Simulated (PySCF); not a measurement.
Ionisation energy along the 9-electron series

Calculated with PySCF 2.14 and a two-component X2C-1e Hamiltonian (Gaussian nucleus, no Breit or QED terms), each ion in its own even-tempered basis scaled to its charge; GMP2 freezes nothing and drops the highest virtual spinors. Values in eV. NIST values: (m) measured, (s) semi-empirical, (t) theoretical.

| ion | configuration | GHF (spin-free) | GMP2 (spin-free) | GHF (screened spin-orbit) | GMP2 (screened spin-orbit) | NIST |
| --- | --- | --- | --- | --- | --- | --- |
| Db⁹⁶⁺ | [He] 2s2 2p5 | 36172.9 | 36175.0 | 34323.4 | 34325.3 | 34300 ± 400 (t) |
| Sg⁹⁷⁺ | [He] 2s2 2p5 | 36970.6 | 36972.7 | 35041.1 | 35043.0 | 35000 ± 400 (t) |
| Bh⁹⁸⁺ | [He] 2s2 2p5 | 37779.2 | 37781.3 | 35767.0 | 35768.9 | 35700 ± 500 (t) |

Between Z = 105 and Z = 107 the GMP2 (screened spin-orbit) value grows as Z to the power 2.18.
